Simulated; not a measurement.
**Reading a saddle point**

A first-order saddle point of C$_{2}$H$_{8}$GaN, singlet, PBE0-D4/def2-TZVP, with one imaginary mode of 1527i cm⁻¹:

```xyz
12
angstrom
Ga -0.3149 -0.3161 -0.1929
N 1.1133 0.5764 0.9978
C 1.1416 -1.4397 -0.6060
H 1.6549 -0.2735 0.2251
C -1.9489 0.7273 -0.4339
H 1.1624 0.4856 2.0063
H 1.4091 1.5136 0.7515
H 1.3536 -2.1327 0.2180
H 1.2261 -1.9572 -1.5604
H -2.6357 0.2492 -1.1327
H -1.7094 1.7275 -0.8023
H -2.4521 0.8396 0.5295
```

Computed with an electronic-structure code (basis: def2-TZVPP and def2-QZVPP); correlated methods freeze the cores. Filled d shells of the heavier atoms are correlated. The def2 sets are not built for correlating such inner shells, so the correlated values are less sure here. Extrapolation: Hartree–Fock as exp(−7.88 √X), correlation as X^−2.97.

Q: Which contacts change along the imaginary mode, and what lies on either side? (A judgement: the text doesn't fix the answer.)

A: The calculation gives: The step is C₂H₈GaN ([CH3][Ga]([CH3])[NH2]) → C₂H₅Ga ([CH2][Ga][CH3]) + NH₃ (still joined by a long Ga–N bond), with the molecules in contact on both sides. Shortening one way: N2–H4; lengthening the same way: Ga1–N2, C3–H4.
```tsv
pair	one side (Å)	saddle (Å)	other side (Å)
N2–H4	3.26	1.27	1.01
Ga1–N2	1.82	2.06	2.17
C3–H4	1.09	1.52	2.85
```

Q: Which side is lower, and how far does the saddle lie above each? (Judge from chemistry; the value comes from the calculation.)

A: The calculation gives: The side with Ga1–N2, C3–H4 short is lower by 192.4 kJ/mol; the saddle lies 283.5 kJ/mol above it and 91.1 kJ/mol above the other (CCSD(T) at an estimated basis limit (MP2 extrapolated from triple and quadruple zeta, plus CCSD(T) − MP2 in triple zeta); electronic energies).

No T1 diagnostic of these runs exceeds 0.015. The restricted Hartree–Fock reference is unstable towards an unrestricted one at one or more of these structures.

Labels in which every atom is bracketed show which atoms are joined, not bond orders.

For scale, one of the runs: CCSD(T)/def2-TZVPP, 253 basis functions, launched by `dft run in.yaml --threads 8 --pin off --events-out ev --progress --plain --max-ram 19148MiB`. Time: 120 s of wall clock on 8 CPU threads of an Arm Neoverse V1; the host was shared. Peak host memory: 5.7 GiB.
